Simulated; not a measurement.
Yb V, configuration [Xe] 4f12.

All-electron calculation, Dirac Kohn-Sham, OLYP, spin-unpolarised, spherical densities, point nucleus; open shells are shared between the two j in proportion to 2j + 1. Program: a radial shooting solver on a logarithmic mesh with Libxc functionals.

Energy parts (eV):
part                      energy
total                 -383074.24
kinetic                425684.09
electron-nucleus      -947754.85
Hartree                147106.01
exchange-correlation    -8109.49

Orbitals (lengths in bohr, moments of r in powers of bohr; <r^-3> diverges for s and p1/2):
orbital     occ.  eigenvalue (eV)  <r^-3>      <r^2>
1s1/2          2        -61218.64       -  0.0005299
2s1/2          2        -10418.57       -   0.008150
2p1/2          2        -9939.461       -   0.005860
2p3/2          4        -8892.709   13470   0.007072
3s1/2          2        -2394.066       -    0.05358
3p1/2          2        -2182.953       -    0.04944
3p3/2          4        -1960.682    2976    0.05618
3d3/2          4        -1602.207   510.0    0.04397
3d5/2          6        -1553.591   441.9    0.04584
4s1/2          2        -516.6813       -     0.2677
4p1/2          2        -431.2022       -     0.2783
4p3/2          4        -380.5115   679.0     0.3151
4d3/2          4        -239.9647   100.6     0.3505
4d5/2          6        -230.6643   85.56     0.3648
4f5/2    5.14286         -58.5078   14.17     0.6027
4f7/2    6.85714         -57.0184   13.55     0.6221
5s1/2          2        -103.6867       -      1.510
5p1/2          2         -78.9866       -      1.838
5p3/2          4         -71.6491   97.42      2.105
5d3/2          0         -39.0359   8.279      3.884
5d5/2          0         -38.2854   6.994      4.044
6s1/2          0         -35.1600       -      8.047

The highest occupied level is 4f7/2 at -57.018 eV. The density falls to 0.001 e/bohr^3 at r = 2.94 bohr.

Time and hardware: the run behind this needed 0.24 s of wall time on one thread (processor not recorded).
